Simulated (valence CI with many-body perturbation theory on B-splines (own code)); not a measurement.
Fm19+: calculated level list

Computed by valence CI with perturbative core correlation (CI+MBPT): three valence electrons over a frozen Dirac-Fock core [Xe] 4f14 5d10, radial functions for each j: 7 s, 7 p, 7 d, 7 f, 4 g, 2 h, with the one-electron correlation potential Σ1 (screened to all orders), the two-electron term Σ2, the three-electron term Σ3, Breit, model QED; selected single and double excitations, second order for the rest, scaled by the run's own slope (own B-spline code, finite nucleus).

No measured levels were compared; by estimate terms of the open shell hold to a few per cent of their energy, and close levels can change places; configurations with another count of f electrons can be misplaced by thousands of cm⁻¹. Excitations out of the core, of the other parity, are not computed and may begin above about 115 eV (a cautious bound); beyond it only levels of the ground parity were kept, without lifetimes.

Levels 181 to 203 of 203, with energies above the lowest level, (5f5/2 6s^2) J=5/2. "Leading %" is the weight of the configuration and term that name the level; weights of strongly mixed levels are sums over their largest components and can fall short. In the jj column 3d3/2^4 stands for four electrons in 3d with j = 3/2.

```csv
No.,Configuration,Term,J,E (cm⁻¹),Leading %,Second component,Leading jj
181,5f6p²,²G°,7/2,815430,44,32 % 5f6p² ⁴D°,5f7/2 6p1/2 6p3/2 (82 %)
182,6s²6d,²D,5/2,817810,89,9 % 6s6p² ⁴P,6s^2 6d5/2 (89 %)
183,5f6p²,²F°,7/2,821120,69,9 % 5f6p² ⁴F°,5f7/2 6p1/2 6p3/2 (91 %)
184,5f6p²,²G°,9/2,823080,66,13 % 5f6p² ²H°,5f7/2 6p1/2 6p3/2 (88 %)
185,5f6p²,²H°,11/2,824940,59,36 % 5f6p² ⁴G°,5f7/2 6p1/2 6p3/2 (94 %)
186,5f6p²,²P°,3/2,834450,49,32 % 5f6p² ²D°,5f7/2 6p1/2 6p3/2 (88 %)
187,5f6p²,²F°,5/2,835150,48,28 % 5f6p² ²D°,5f7/2 6p1/2 6p3/2 (95 %)
188,6s6p²,⁴P,5/2,880700,51,40 % 6s6p² ²D,6s 6p3/2^2 (90 %)
189,6p³,²P°,3/2,911580,44,25 % 6p³ ²D°,6p1/2^2 6p3/2 (90 %)
190,6s6p²,²S,1/2,916740,69,16 % 6s6p² ⁴P,6s 6p3/2^2 (98 %)
191,6s6p²,²P,3/2,917750,61,30 % 6s6p² ²D,6s 6p3/2^2 (97 %)
192,5f6s6d,⁴H°,7/2,918380,81,14 % 5f6s6d ²G°,5f5/2 6s 6d3/2 (99 %)
193,5f6s6d,⁴G°,5/2,919110,70,13 % 5f6s6d ²F°,5f5/2 6s 6d3/2 (96 %)
194,5f6s6d,⁴F°,3/2,919710,69,23 % 5f6s6d ²D°,5f5/2 6s 6d3/2 (94 %)
195,5f6s6d,⁴F°,5/2,925980,35,26 % 5f6s6d ²D°,5f5/2 6s 6d3/2 (90 %)
196,5f6s6d,⁴H°,9/2,927290,52,23 % 5f6s6d ²G°,5f5/2 6s 6d3/2 (88 %)
197,5f6s6d,⁴G°,7/2,927590,54,15 % 5f6s6d ²G°,5f5/2 6s 6d3/2 (85 %)
198,5f6s6d,⁴D°,1/2,935520,66,24 % 5f6s6d ²P°,5f5/2 6s 6d3/2 (87 %)
199,5f6s6d,⁴D°,3/2,937990,41,25 % 5f6s6d ²P°,5f5/2 6s 6d3/2 (87 %)
200,5f6s6d,⁴G°,9/2,944710,38,25 % 5f6s6d ⁴F°,5f7/2 6s 6d3/2 (96 %)
201,5f6s6d,⁴F°,7/2,945250,40,19 % 5f6s6d ⁴D°,5f7/2 6s 6d3/2 (90 %)
202,5f6s6d,⁴D°,5/2,952130,27,24 % 5f6s6d ⁴P°,5f7/2 6s 6d3/2 (93 %)
203,5f6s6d,²G°,7/2,954340,43,14 % 5f6s6d ⁴F°,5f7/2 6s 6d3/2 (86 %)
```

Where two levels of one J and parity lie close, their mixing, g and order are uncertain.

Time and hardware: the calculation behind this took 1.9 min (wall time) on one thread of Intel Xeon at 2.3 GHz. The host was shared, so the time is rough.
